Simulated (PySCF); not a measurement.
# Related systems: N-doped PAH

All values: TDA wB97X-D/6-31G*, gas phase, PySCF SCF with an in-house response code, fitting set def2-universal-JFIT up to Ne and JKFIT beyond, grid level 1 (kernel 0), vertical, one conformer each, geometries GFN2-xTB; core orbitals frozen in the response, virtual orbitals above 1.5 Eh left out. The lowest 6 singlets were sought, and the brightest is taken among them. The runs took 0.6 to 1 CPU minutes each on shared server CPUs.

Some members have small gaps, where a closed-shell solution may not be the ground state.

| system | formula | HOMO-LUMO gap / eV | S1 / eV | HOMO / eV | T1 (TDA) / eV | LUMO / eV |
| --- | --- | --- | --- | --- | --- | --- |
| c1ccc2c(c1)cc1cc3nccc4cc2c1=c43 | C17H9N | 4.89 | 1.24 | -6.87 | 0.15 | -1.99 |
| c1cc2cc3cc4cccnc4c4cc(c1)c2=c34 | C17H9N | 4.79 | 1.22 | -6.67 | 0.06 | -1.88 |
| c1cnc2c(c1)cc1cc3nccc4nc2c1=c34 | C15H7N3 | 5.60 | 1.81 | -7.80 | 0.78 | -2.21 |
| c1cc2cc3c4c(cc5ccccc53)nc(c1)c2=4 | C17H9N | 5.59 | 1.77 | -7.46 | 0.81 | -1.87 |
| c1ccc2c(c1)cc1nc3nccc4cc2c1=c43 | C16H8N2 | 5.73 | 1.85 | -7.82 | 0.94 | -2.09 |
| c1cc2cc3nc4cnncc4c4nc(c1)c2=c34 | C14H6N4 | 5.25 | 1.66 | -8.09 | 0.72 | -2.84 |
| c1cc2cc3cc4ccccc4c4cc(c1)c2=c34 | C18H10 | 4.84 | 1.27 | -6.58 | 0.13 | -1.74 |
| c1ccc2c(c1)cc1cc3cnnc4cc2c1=c34 | C16H8N2 | 5.38 | 1.67 | -7.39 | 0.63 | -2.01 |

Hardware for the timed runs behind this: one thread of Arm Neoverse N1 or Arm Neoverse V1. The hosts were shared with other jobs.
